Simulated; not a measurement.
Gas-phase electronic energies from the program, PBE0-D4/def2-TZVP geometries. CBS: MP2 limit from def2 TZ/QZ plus the TZ coupled-cluster correction, frozen cores. DFT in def2-TZVPP. B3LYP here is the variant with VWN-RPA as its local correlation; programs differ in this. def2 core potentials past Kr. For Ga, Se, Sn outer-core shells are correlated without core-valence functions, which leaves a few kJ/mol of doubt a bond. Scalar relativity is left out up to krypton. Each species was taken in one conformer, which may not be the lowest.

Consider the redistribution: `B[CH2][SnH]([Cl])[Cl]` + `[GaH2][SeH]` → `[Cl][SnH]([Cl])[SeH]` + `B[CH2][GaH2]`.

```tsv
level	ΔE (kcal/mol)	difference from CCSD(T)/CBS
LDA (SPW92)	7.6	-0.6
CAM-B3LYP-D4	7.7	-0.5
ωB97M-V	7.9	-0.3
PBE0	7.5	-0.7
B3LYP	7.2	-1.0
CAM-B3LYP	7.6	-0.6
HF/def2-SVP	9.8	1.6
MP2/def2-TZVPP	9.2	1.0
SCS-MP2/def2-TZVPP	9.1	0.9
HF/def2-QZVPP	8.8	0.6
CCSD(T)/CBS	8.2	0
```

Largest T1 diagnostic among the species: 0.012.

From BLYP to BHLYP (50 % exact exchange), in def2-TZVPP and without D4, ΔE moves by +1.3 kcal/mol. Leaving LDA and LC-ωPBE aside and taking each functional with its dispersion term where it has one, the values, not all of them listed here, spread over 1.7 kcal/mol, from BLYP-D4 to PBE-QIDH.

CCSD(T)/CBS has its own doubt, a few kJ/mol and more with outer-core shells, so smaller differences from it don't rank the levels.

Wall times of runs on species here (5 to 10 atoms): BLYP-D4/def2-TZVPP single point (4 runs), 1.4 to 2.8 s each; CCSD(T)/def2-SVP single point (4 runs), 2.4 to 10 s each; wB97M-V/def2-TZVPP single point (4 runs), 8 to 17 s each; PBE0-D4/def2-TZVP vibrational analysis (4 runs), 51 s to 4.1 min each. They ran on 2 to 4 threads of Arm Neoverse V2 (where recorded). Some hosts were shared, and the program was a development build.
